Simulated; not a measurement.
I I, 53 electrons, occupied as [Kr] 4d10 5s2 5p5 (the NIST ground configuration). Calculated with a radial shooting solver on a logarithmic mesh with Libxc functionals: Dirac Kohn-Sham, LDA (Slater exchange, Perdew-Wang correlation), spin-unpolarised, spherical densities, finite nucleus; open shells fill j = l - 1/2 first; Fermi nuclear charge, rms radius 4.75 fm.

Radial electron density D(r) = 4 pi r^2 rho(r):

r (bohr)  D(r) (e/bohr)
0.005604          28.97
0.006577          35.12
0.007718          41.83
0.009057          48.82
0.01063           55.66
0.01257           62.05
0.01475           66.71
0.01731           69.37
0.02032           69.70
0.02384           67.86
0.02798           64.69
0.03284           61.71
0.03884           60.80
0.04558           63.64
0.05349           70.31
0.06277           79.09
0.07367           86.49
0.08645           88.75
0.1023            83.71
0.12              74.12
0.1408            65.53
0.1653            63.32
0.1939            68.06
0.2276            73.90
0.2692            72.30
0.3159            59.95
0.3708            42.28
0.4351            28.64
0.5106            24.30
0.5992            26.48
0.7088            28.18
0.8318            25.01
0.9761            18.43
1.145             11.95
1.344             7.725
1.577             5.668
1.851             4.641
2.19              3.699
2.57              2.676
3.016             1.683
3.539            0.9082
4.153            0.4153
4.873            0.1583
5.765           0.04602
6.765           0.01114
7.939          0.002057
9.316         0.0002788

D(r) has 4 maxima, at r = 0.0192, 0.0844, 0.243, 0.698 bohr, and minima at 0.0373, 0.160, 0.511 bohr, inside which lie 2.02, 11.23, 28.99 electrons.

Cost: the run behind this needed 0.16 s of wall time on one thread (processor not recorded).
